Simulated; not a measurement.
Values are calculated unless marked as measured or tabulated.
Correlation energies from several functionals, in hartree. Species: Tl2+ [Xe] 4f14 5d10 6s1; Ar14+ [He] 2s2; Am2+ [Rn] 5f7. Code: a radial shooting solver on a logarithmic mesh with Libxc functionals. Model: non-relativistic Kohn-Sham, exchange-only LDA, spin-polarised, spherical densities, point nucleus. Every spin shell is full or empty, so the densities are truly spherical. Functionals are evaluated on that one density, not self-consistently.

functional	Tl2+	Ar14+	Am2+
PW92	-8.3435	-0.40163	-9.9545
Wigner	-4.2781	-0.21734	-4.9727
Chachiyo	-8.2533	-0.39659	-9.8444
PBE	-4.9122	-0.10872	-5.9371
PBEsol	-5.4947	-0.13646	-6.6230
P86	-5.5129	-0.19460	-6.6527
PW91	-5.2701	-0.13590	-6.3597
AM05	-7.8673	-0.35254	-9.4166
OP (B88)	-4.2571	-0.15774	-5.0364
TPSS	-4.9086	-0.11088	-5.9340
revTPSS	-4.9476	-0.11453	-5.9779
B95	-6.1028	-0.17457	-7.4223

Timing: 3 timed runs behind this took 0.13 to 0.57 s of wall time each, on one thread (processor not recorded).
